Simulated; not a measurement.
Reactions of C2H6Cl2Si, SMILES `C[SiH](Cl)CCl`.

Program: an electronic-structure code. Geometries: PBE0-D4/def2-TZVP. ΔE: electronic, gas phase. CCSD(T)/CBS is the MP2 limit (def2-TZVPP, def2-QZVPP) plus CCSD(T) − MP2 in def2-TZVPP, frozen cores. This one scheme is used for every species. def2 core potentials past Kr. For Ga, I, Mg outer-core shells are correlated without core-valence functions, which leaves a few kJ/mol of doubt a bond. Scalar relativity is left out up to krypton. Each species was taken in one conformer, which may not be the lowest.

Question: Order these by ΔE at CCSD(T)/CBS, lowest first. (Estimate.)
A. `C[SiH](Cl)CCl` + `CC(=N)BO` → `C/N=C(\C)BO` + `ClC[SiH2]Cl`
B. `C[SiH](Cl)CCl` + `C=N` → `C=N[SiH](C)Cl` + `CCl`
C. `C[SiH](Cl)CCl` + `CC=N` → `CC(=N)CCl` + `C[SiH2]Cl`
D. `C[SiH](Cl)CCl` + `[OH][Mg][SH]` → `C[S][Mg][OH]` + `ClC[SiH2]Cl`
E. `C[SiH](Cl)CCl` + `[F][GaH][I]` → `ClC[SiH](Cl)I` + `[CH3][GaH][F]`
F. `C[SiH](Cl)CCl` + `CCF` → `FCCCCl` + `C[SiH2]Cl`
G. `C[SiH](Cl)CCl` + HI → `C[SiH](Cl)I` + `CCl`

Answer: G (-0.94 eV), B (-0.55 eV), C (+0.20 eV), F (+0.34 eV), E (+0.57 eV), A (+0.80 eV), D (+0.90 eV).

Largest T1 diagnostic: 0.013, for `[CH3][GaH][F]`.

Wall times of runs on species here (2 to 14 atoms): PBE0-D4/def2-TZVPP single point (19 runs), 0.35 to 8.5 s each; CCSD(T)/def2-TZVPP single point (19 runs), 0.8 s to 11 min each. They ran on 2 to 4 threads of various Arm Neoverse and Intel Xeon processors (where recorded). Some hosts were shared, so the times are rough. The program was a development build.
